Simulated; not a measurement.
Values are calculated unless marked as measured or tabulated.
Ra I, 88 electrons, occupied as [Rn] 7s2.

Code: a radial shooting solver on a logarithmic mesh with Libxc functionals. Model: non-relativistic Kohn-Sham, r2SCAN, spin-polarised, spherical densities, point nucleus; meta-GGA in the generalised Kohn-Sham scheme; relativity is left out, which matters for an element this heavy.

Energy parts (eV):
| part | energy |
|---|---|
| total | -628550.59 |
| kinetic | 628417.52 |
| electron-nucleus | -1492013.66 |
| Hartree | 246089.75 |
| exchange-correlation | -11044.19 |

Orbitals (lengths in bohr, moments of r in powers of bohr; <r^-3> diverges for s and p1/2):
| orbital | occ. | eigenvalue (eV) | <r^-3> | <r^2> |
|---|---|---|---|---|
| 1s | 2 | -91657.58 | - | 0.0003949 |
| 2s | 2 | -15758.73 | - | 0.006085 |
| 2p | 6 | -15213.42 | 24470 | 0.004476 |
| 3s | 2 | -3905.502 | - | 0.03692 |
| 3p | 6 | -3642.304 | 5490 | 0.03379 |
| 3d | 10 | -3151.545 | 990.4 | 0.02572 |
| 4s | 2 | -954.2231 | - | 0.1687 |
| 4p | 6 | -834.1965 | 1380 | 0.1706 |
| 4d | 10 | -611.7164 | 226.1 | 0.1723 |
| 4f | 14 | -307.0453 | 55.80 | 0.1702 |
| 5s | 2 | -198.9817 | - | 0.7529 |
| 5p | 6 | -154.5296 | 300.1 | 0.8353 |
| 5d | 10 | -78.3827 | 39.42 | 1.103 |
| 6s | 2 | -29.4830 | - | 3.983 |
| 6p | 6 | -17.8355 | 44.18 | 5.168 |
| 6d | 0 | -2.5026 | 2.566 | 15.82 |
| 7s | 2 | -3.0190 | - | 31.92 |
| 7p | 0 | -1.2862 | 3.351 | 46.21 |

The highest occupied level is 7s at -3.019 eV. For comparison, the ionisation energy in NIST's Atomic Spectra Database is 5.278 eV (measured). In exact Kohn-Sham theory the highest level is minus the ionisation energy, but local and semilocal functionals leave it too shallow, through self-interaction and a potential that decays too fast; potentials with the right tail come closer. Virial ratio -V/T = 2.00021. The electron density at the nucleus is 4.91e+05 e/bohr^3. The density falls to 0.001 e/bohr^3 at r = 5.77 bohr. Summed over all electrons, <r^2> = 126.4 bohr^2, which gives a Langevin (diamagnetic) susceptibility term of -100 x 10^-6 cm^3/mol.

Timing: the run behind this took 0.33 s of wall time on one thread (processor not recorded).
